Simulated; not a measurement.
Ligand exchange: C2H9FSi2 + C2H3N → C2H11NSi2 + C2HF

Species: C2H9FSi2 `CC[SiH](F)[SiH3]`, singlet; C2H3N `C#CN`, singlet; C2H11NSi2 `CC[SiH](N)[SiH3]`, singlet; C2HF (fluoroacetylene) `C#CF`, singlet. The partners trade F for NH2: Si–F and C–NH2 bonds give way to Si–NH2 and C–F.

Shapes, held fixed at every level: PBE0-D4/def2-TZVP. Flexible molecules stand in one conformer, not always the lowest. Programs: an electronic-structure code. The zero-point and thermal change to 298 K, harmonic and unscaled (PBE0-D4/def2-TZVP), is -1.2 kJ/mol.

```csv
level,kind,ΔH(298 K) (kJ/mol),less CCSD(T)/CBS estimate
HF/def2-SVP,Hartree–Fock,+172.9,+4.7
SPW92/def2-TZVPP,LDA,+161.5,-6.7
B3LYP-D4/def2-TZVPP,global hybrid,+168.0,-0.2
BHLYP-D4/def2-TZVPP,global hybrid,+172.9,+4.7
B2PLYP/def2-TZVPP,double hybrid,+171.9,+3.7
MP2/def2-SVP,perturbation theory,+159.7,-8.5
CCSD/def2-TZVPP,coupled cluster or CI,+166.5,-1.7
CCSD(T)/CBS estimate,coupled cluster or CI,+168.2,0.0
```

The highest level, CCSD(T)/CBS estimate, gives ΔH(298 K) = +168.2 kJ/mol; the levels span +159.7 to +172.9. The column of differences is taken from that level and isn't an error. No measured value is set beside it here. The CBS estimate extrapolates MP2 from def2-TZVPP and def2-QZVPP and adds CCSD(T) − MP2 in the triple-zeta set, cores frozen.

Time and hardware: 28 of the runs behind this (inputs of 4 to 16 atoms) took 0.3 s to 8 min of wall time each (median 6.3 s), on 2 to 4 threads of AMD EPYC 7R13 or Intel Xeon Platinum 8175M (where recorded), plus one NVIDIA H100 GPU for 7 of the runs. Some hosts and some GPUs were shared, and the program was a development build.
